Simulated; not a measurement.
Input (r2SCANh/def2-TZVPD):

Input:
```yaml
crystal:
  periodic: [false, false, false]
  atoms:
    - {symbol: Ga, position_ang: [-0.30294375, -0.14672427, -0.24381653]}
    - {symbol: O, position_ang: [1.04322386, 0.40060262, 0.81135595]}
    - {symbol: H, position_ang: [1.04546530, 1.34363154, 1.06746482]}
basis:
  gaussian:
    orbitals: def2-TZVPD
hamiltonian:
  xc: {name: r2SCANh}
total_charge: 1
magnetization: {spin_polarized: true, initial_magnetization: 1}
output: {forces: true}
```

Output:

```
Functional definition: r2SCANh
integrals: 0.03 GiB planned
642 factors; their error is unknown
mean field: 0.43 GiB planned
mean field evaluation 1: about -54407.1120 eV, gradient 8.4e1 eV
mean field evaluation 2: about -54202.2728 eV, gradient 1.5e2 eV
mean field evaluation 4: about -54431.4432 eV, gradient 1.3e1 eV
mean field evaluation 8: about -54431.8288 eV, gradient 1.0e-1 eV
mean field evaluation 16: about -54431.8841 eV, gradient 4.8e-4 eV
mean field -54431.88407692 eV, -2000.3348445707 hartree, gradient 2.6e-5 eV, S^2 0.761892; 0 other end points of the search recorded, 0 dependent functions left out
the calculation of the forces begins
reference -54431.88409036 eV, -2000.3348450645 hartree; 20, 19 occupied and 83, 84 virtual orbitals, 642 factors
Total energy: -54431.88409036 eV, -2000.3348450645 hartree
Atom 0 at    -0.302944    -0.146724    -0.243817 Å, force     0.570333     0.249714     0.451859 eV/Å
Atom 1 at     1.043224     0.400603     0.811356 Å, force    -0.544446    -0.065246    -0.384608 eV/Å
Atom 2 at     1.045465     1.343632     1.067465 Å, force    -0.025887    -0.184468    -0.067252 eV/Å
Dipole moment:    -0.329285     0.132113    -0.186292 e Å
```
